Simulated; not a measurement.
**One elementary step**

Start structure (CH7NO2Si, singlet), relaxed at PBE0-D4/def2-TZVP:

H1  (-0.311, -1.178, -1.205)
O2  (-0.243, -1.228, -0.214)
C3  (0.066, -0.025, 0.258)
Si4  (0.241, 0.001, 2.153)
N5  (0.218, 0.972, -0.525)
H6  (-0.033, 0.342, -2.263)
O7  (-0.225, -0.469, -2.787)
H8  (1.326, -0.922, 2.565)
H9  (-1.039, -0.412, 2.776)
H10  (0.576, 1.395, 2.541)
H11  (0.455, 1.818, -0.021)
H12  (-1.031, -0.294, -3.277)
(Å)

The step: CH₅NOSi ([NH][C]([OH])[SiH3]) + H₂O → CH₅NOSi ([NH2][C]([O])[SiH3]) + H₂O; bonds formed: H1–O7, N5–H6; bonds broken: H1–O2, H6–O7. Computed with an electronic-structure code (basis: def2-TZVPP and def2-QZVPP); correlated methods freeze the cores. Extrapolation: Hartree–Fock as exp(−7.88 √X), correlation as X^−2.97. Energies below are by CCSD(T) at an estimated basis limit (MP2 extrapolated from triple and quadruple zeta, plus CCSD(T) − MP2 in triple zeta).

Question: What are the electronic barrier and the energy of the step, from the start structure to the end structure? (Judge from chemistry; the value comes from the calculation.)

Answer: The calculation gives: Barrier 13.38 kcal/mol; step energy -8.31 kcal/mol (downhill); reverse barrier, their difference, 21.69 kcal/mol. Barrier and step energy count from the start structure, the reverse barrier from the end structure.

The saddle point: One imaginary mode of 1520i cm⁻¹.
```
 pair  start (Å)  saddle (Å)  end (Å)
H1–O7       1.74        1.23     0.98
N5–H6       1.87        1.30     1.02
H1–O2       0.99        1.20     1.86
H6–O7       0.98        1.20     2.00
```

Zero-point energy (harmonic, PBE0-D4): ZPE is 54.45 kcal/mol at the start and 50.80 kcal/mol at the saddle, so the barrier goes from 13.38 to 9.74 kcal/mol.

The T1 diagnostic stays at or below 0.016.

Labels in which every atom is bracketed show which atoms are joined, not bond orders.

For scale, one of the runs: CCSD(T)/def2-TZVPP, 264 basis functions, launched by `dft run in.yaml --threads 8 --pin off --events-out ev --progress --plain --max-ram 19148MiB`. Time: 23 s of wall clock on 8 CPU threads of an Intel Xeon 6975P-C; the host was shared. Peak host memory: 7.3 GiB.
